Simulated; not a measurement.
Results of the Gaussian-basis code of the program.

CH2ClNSi (`N#C[SiH2]Cl`) at its PBE0-D4/def2-TZVP geometry, where that method's forces vanish. Total charge 0; spin multiplicity 1.

| atom | x (Å) | y (Å) | z (Å) |
| --- | --- | --- | --- |
| N1 | -0.545 | 2.034 | -1.248 |
| C2 | -0.260 | 1.090 | -0.653 |
| Si3 | 0.224 | -0.408 | 0.309 |
| Cl4 | -1.285 | -1.766 | 0.178 |
| H5 | 0.415 | 0.003 | 1.712 |
| H6 | 1.452 | -0.954 | -0.299 |

Question: For each bond, give half the difference of the two atoms' forces along it (eV/Å; positive pushes the atoms apart) under PBE-D4, r2SCAN-D4, B3LYP-D4, ωB97M-V in def2-TZVPP. (Estimate.)

Answer: The calculation gave: 
```
   bond  length (Å)  PBE-D4  r2SCAN-D4  B3LYP-D4  ωB97M-V
  N1–C2       1.152    1.52       0.57      0.03    -0.29
 C2–Si3       1.845   -0.78      -0.32      0.01     0.27
Si3–Cl4       2.034    0.21       0.06      0.25     0.10
 Si3–H5       1.475    0.09      -0.01     -0.12    -0.19
 Si3–H6       1.475    0.09      -0.01     -0.12    -0.19
```

B3LYP here is the variant with VWN-RPA as its local correlation; programs differ in this.

Wall times of runs on this molecule (6 atoms): PBE-D4/def2-TZVPP single point, 1.7 s; PBE0-D4/def2-TZVPP single point, 2.1 s; r2SCAN-D4/def2-TZVPP single point, 3.1 s; B97M-V/def2-TZVPP single point, 4.6 s; PBE0-D4/def2-TZVP relaxation, 15 s; PBE0-D4/def2-TZVP vibrational analysis, 52 s. They ran on 2 threads (processor not recorded). The program was a development build.
